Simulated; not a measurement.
Q: The mean radii <r> (bohr) of the occupied orbitals of an atom or ion are listed with their occupations. Method: Dirac Kohn-Sham, PBE, spin-unpolarised, spherical densities, point nucleus; computed with a radial shooting solver on a logarithmic mesh with Libxc functionals.

| orbital | occ. | <r> |
|---|---|---|
| 1s1/2 | 2 | 0.01342 |
| 2s1/2 | 2 | 0.05554 |
| 2p1/2 | 2 | 0.04493 |
| 2p3/2 | 4 | 0.05531 |
| 3s1/2 | 2 | 0.1447 |
| 3p1/2 | 2 | 0.1359 |
| 3p3/2 | 4 | 0.1546 |
| 3d3/2 | 4 | 0.1332 |
| 3d5/2 | 6 | 0.1387 |
| 4s1/2 | 2 | 0.3143 |
| 4p1/2 | 2 | 0.3126 |
| 4p3/2 | 4 | 0.3493 |
| 4d3/2 | 4 | 0.3456 |
| 4d5/2 | 6 | 0.3566 |
| 4f5/2 | 6 | 0.3449 |
| 4f7/2 | 8 | 0.3502 |
| 5s1/2 | 2 | 0.6536 |
| 5p1/2 | 2 | 0.6794 |
| 5p3/2 | 4 | 0.7589 |
| 5d3/2 | 4 | 0.8488 |
| 5d5/2 | 6 | 0.8771 |
| 6s1/2 | 2 | 1.452 |
| 6p1/2 | 2 | 1.628 |
| 6p3/2 | 4 | 1.870 |
| 5f5/2 | 2.14286 | 1.437 |
| 5f7/2 | 2.85714 | 1.487 |

Name the element and its charge. Open shells, if any, are shared by 2j + 1.

A: Z = 93, neptunium, charge +2: Np2+ in [Rn] 5f5. The 1s radius gives Z: for a bare nucleus <r> = (2 gamma + 1)/(2Z) with gamma = sqrt(1 - (Z/c)^2), 0.01327 bohr for Z = 93, and screening makes it slightly larger (0.01342 here). The occupations add up to 91, and the charge is Z minus that.

Time and hardware: the calculation behind this needed 0.21 s of wall time on one thread (processor not recorded).
